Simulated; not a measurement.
Results of a calculation; reference values are marked as such.
All-electron atom: Cf2+ in [Rn] 5f10.

Code: a radial shooting solver on a logarithmic mesh with Libxc functionals. Model: scalar-relativistic Kohn-Sham, MS2 meta-GGA, spin-unpolarised, spherical densities, finite nucleus; meta-GGA in the generalised Kohn-Sham scheme; Fermi nuclear charge, rms radius 5.84 fm (estimated from 0.836 A^(1/3) + 0.57 fm).

Energy parts (eV):
part                       energy
total                  -895574.57
kinetic                1082673.63
electron-nucleus      -2292941.42
Hartree                 329045.71
exchange-correlation    -14352.49

Orbitals (lengths in bohr, moments of r in powers of bohr; r(max) is where P^2 peaks):
1s: occ. 2; eigenvalue (eV) -135576.9; r(max) 0.007206
2s: occ. 2; eigenvalue (eV) -26009.82; r(max) 0.04367
2p: occ. 6; eigenvalue (eV) -21094.28; r(max) 0.03806
3s: occ. 2; eigenvalue (eV) -6713.891; r(max) 0.1241
3p: occ. 6; eigenvalue (eV) -5367.196; r(max) 0.1285
3d: occ. 10; eigenvalue (eV) -4309.536; r(max) 0.1055
4s: occ. 2; eigenvalue (eV) -1786.218; r(max) 0.2757
4p: occ. 6; eigenvalue (eV) -1346.885; r(max) 0.2975
4d: occ. 10; eigenvalue (eV) -942.9584; r(max) 0.3001
4f: occ. 14; eigenvalue (eV) -530.2241; r(max) 0.2578
5s: occ. 2; eigenvalue (eV) -416.5446; r(max) 0.5637
5p: occ. 6; eigenvalue (eV) -277.5251; r(max) 0.6296
5d: occ. 10; eigenvalue (eV) -141.1379; r(max) 0.7032
6s: occ. 2; eigenvalue (eV) -70.3165; r(max) 1.189
6p: occ. 6; eigenvalue (eV) -38.4873; r(max) 1.445
5f: occ. 10; eigenvalue (eV) -18.3094; r(max) 0.8722

The highest occupied level is 5f at -18.309 eV. The density falls to 0.001 e/bohr^3 at r = 3.57 bohr.

Run time: the calculation behind this took 0.13 s (wall time) on one thread (processor not recorded).
